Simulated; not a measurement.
`CO[SiH2][AlH][CH3]` + `BO` → `B[O][AlH][CH3]` + `CO[SiH3]`  (cleavage of the Al–Si bond)

Calculated with an electronic-structure code (gas phase, PBE0-D4/def2-TZVP geometries, no zero-point term in ΔE). CBS: MP2 limit from def2 TZ/QZ plus the TZ coupled-cluster correction, frozen cores. This one scheme is used for every species. Each species was taken in one conformer, which may not be the lowest.

| species | CCSD(T)/CBS(def2) energy (Eh) |
| --- | --- |
| `CO[SiH2][AlH][CH3]` | -687.80299 |
| `BO` | -101.80414 |
| `B[O][AlH][CH3]` | -383.73557 |
| `CO[SiH3]` | -405.93001 |

Question: Work out ΔE.

Answer: ΔE = (-383.73557) + (-405.93001) − (-687.80299) − (-101.80414) = -0.05845 Eh = -1.59 eV.

Largest T1 diagnostic among the species: 0.014.

The D4 term adds +0.05 eV with B3LYP and +0.03 eV with PBE0; it sums over pairs of atoms, weighted by their polarisabilities, and B3LYP, whose exchange is more repulsive, gets the larger term. From PBE to PBE0 (25 % exact exchange), in def2-TZVPP and without D4, ΔE moves by −0.07 eV.

B3LYP here is the variant with VWN-RPA as its local correlation; programs differ in this.

Wall times of runs on species here (5 to 14 atoms): PBE0-D4/def2-TZVPP single point (4 runs), 0.65 to 4.8 s each on 2 to 4 threads; PBE0-D4/def2-TZVP vibrational analysis (3 runs), 13 s to 2.2 min each on 2 threads. The processor was Arm Neoverse V1 (where recorded). Some hosts were shared with other jobs. The program was a development build.
